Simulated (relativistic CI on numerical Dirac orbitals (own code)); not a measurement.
# Energy levels of Hs XLVIII

These numbers are calculated, not measured: Dirac-Coulomb-Breit CI, separate exchange-only KLI orbitals for each configuration, model QED, unscaled Slater integrals (own radial code, finite nucleus).

Configurations in the expansion (outside the closed core [Kr]): 4d10 4f14 5s, 4d10 4f14 5p, 4d10 4f14 5d, 4d10 4f13 5s2, 4d10 4f14 5f, 4d10 4f12 5s 5p2, 4d10 4f14 5g, 4d10 4f13 5s 5p, 4d10 4f13 5p2, 4d10 4f12 5s2 5p, 4d10 4f12 5s 5d2, 4d10 4f13 5p 5d, 4d10 4f14 6s, 4d9 4f14 5s2, 4d10 4f13 5s 5d, 4d10 4f12 5s2 5d. Levels of other configurations are missing.

The lowest level is 4d10 4f14 5s 2S_1/2, with 100 % of that term; Hund's rules for 4d10 4f14 5s give 2S with J = 1/2, in agreement.

| No. | Configuration | Term | J | E (eV) | % | Landé g |
| --- | --- | --- | --- | --- | --- | --- |
| 1 | 4d10 4f14 5s | 2S | 1/2 | 0.000 | 100 | 1.995 |
| 2 | 4d10 4f14 5p | 2P° | 1/2 | 104.810 | 100 | 0.658 |
| 3 | 4d10 4f14 5p | 2P° | 3/2 | 322.917 | 100 | 1.329 |
| 4 | 4d10 4f13 5s2 | 2F° | 7/2 | 352.641 | 100 | 1.134 |
| 5 | 4d10 4f13 5s2 | 2F° | 5/2 | 383.141 | 100 | 0.848 |
| 6 | 4d10 4f13 5s 5p | 4D | 7/2 | 445.693 | 32 | 1.179 |
| 7 | 4d10 4f13 5s 5p | 2G | 9/2 | 453.119 | 41 | 1.180 |
| 8 | 4d10 4f13 5s 5p | 2G | 7/2 | 453.188 | 33 | 1.108 |
| 9 | 4d10 4f13 5s 5p | 2D | 5/2 | 453.575 | 39 | 1.082 |
| 10 | 4d10 4f13 5s 5p | 4G | 5/2 | 476.449 | 56 | 0.767 |
| 11 | 4d10 4f14 5d | 2D | 3/2 | 480.150 | 91 | 0.782 |
| 12 | 4d10 4f13 5s 5p | 2G | 7/2 | 483.869 | 42 | 0.985 |
| 13 | 4d10 4f13 5s 5p | 2D | 5/2 | 484.310 | 29 | 0.984 |
| 14 | 4d10 4f13 5s 5p | 4F | 3/2 | 485.268 | 42 | 0.667 |
| 15 | 4d10 4f14 5d | 2D | 5/2 | 518.919 | 100 | 1.196 |
| 16 | 4f13 5p2(1S) | 2F° | 7/2 | 563.561 | 37 | 1.135 |
| 17 | 4f13 5p2(1S) | 2F° | 5/2 | 594.746 | 42 | 0.847 |
| 18 | 4d10 4f13 5s 5p | 4G | 11/2 | 665.347 | 100 | 1.266 |
| 19 | 4d10 4f13 5s 5p | 2D | 3/2 | 667.363 | 73 | 0.870 |
| 20 | 4d10 4f13 5s 5p | 4D | 5/2 | 668.034 | 39 | 1.146 |
| 21 | 4d10 4f13 5s 5p | 2F | 7/2 | 669.095 | 34 | 1.221 |
| 22 | 4d10 4f13 5s 5p | 4F | 9/2 | 669.254 | 55 | 1.237 |
| 23 | 4d10 4f13 5s 5p | 2D | 5/2 | 679.602 | 68 | 1.112 |
| 24 | 4d10 4f13 5s 5p | 2G | 9/2 | 680.575 | 71 | 1.145 |
| 25 | 4d10 4f13 5s 5p | 2F | 7/2 | 683.191 | 68 | 1.118 |
| 26 | 4d10 4f13 5s 5p | 4D | 1/2 | 694.244 | 100 | -0.016 |
| 27 | 4d10 4f13 5s 5p | 4D | 3/2 | 696.514 | 63 | 0.945 |
| 28 | 4d10 4f13 5s 5p | 2G | 9/2 | 697.755 | 60 | 1.135 |
| 29 | 4d10 4f13 5s 5p | 4F | 5/2 | 699.210 | 49 | 1.059 |
| 30 | 4d10 4f13 5s 5p | 4F | 7/2 | 699.795 | 32 | 1.094 |
| 31 | 4d10 4f13 5s 5p | 2D | 3/2 | 709.751 | 71 | 0.689 |
| 32 | 4d10 4f14 5f | 2F° | 5/2 | 710.604 | 100 | 0.853 |
| 33 | 4d10 4f13 5s 5p | 2G | 7/2 | 711.438 | 69 | 0.952 |
| 34 | 4d10 4f13 5s 5p | 2F | 5/2 | 713.514 | 69 | 0.874 |
| 35 | 4d10 4f14 5f | 2F° | 7/2 | 721.187 | 100 | 1.139 |
| 36 | 4f13 5p2(3P) | 4F° | 9/2 | 776.235 | 54 | 1.242 |
| 37 | 4f13 5p2(3P) | 2F° | 5/2 | 777.668 | 48 | 0.982 |
| 38 | 4f13 5p2(1D) | 2H° | 11/2 | 778.113 | 65 | 1.142 |
| 39 | 4f13 5p2(1D) | 2P° | 3/2 | 778.203 | 58 | 1.136 |
| 40 | 4f13 5p2(1D) | 2D° | 5/2 | 779.553 | 68 | 1.193 |
| 41 | 4f13 5p2(3P) | 2G° | 7/2 | 779.574 | 42 | 1.085 |
| 42 | 4f13 5p2(1D) | 2F° | 7/2 | 781.093 | 55 | 1.212 |
| 43 | 4f13 5p2(1D) | 2G° | 9/2 | 782.032 | 70 | 1.117 |
| 44 | 4f13 5p2(3P) | 4F° | 3/2 | 805.357 | 75 | 0.509 |
| 45 | 4f13 5p2(1D) | 2P° | 1/2 | 808.177 | 66 | 0.442 |

Energies count from the lowest computed level; ° marks odd parity. Percentages are summed over parent terms; the parents shown are those of the largest component, closed shells are left out there.

The mean weight of the leading LS term, summed over parents, in these 45 levels is 65 %, and that of the leading jj configuration (from the same eigenvectors) 99 %, so jj coupling describes them better and the LS labels are nominal.

At this charge energies of transitions that change n are usually good to better than 1 %, and those within a shell (Δn = 0) to a few per cent.

LS names give the leading component of a level, which can be under half, so a name can repeat, a term be missing and a line seem to break the LS rules.

The run behind this took 2.4 s of wall time on one thread (processor not recorded).
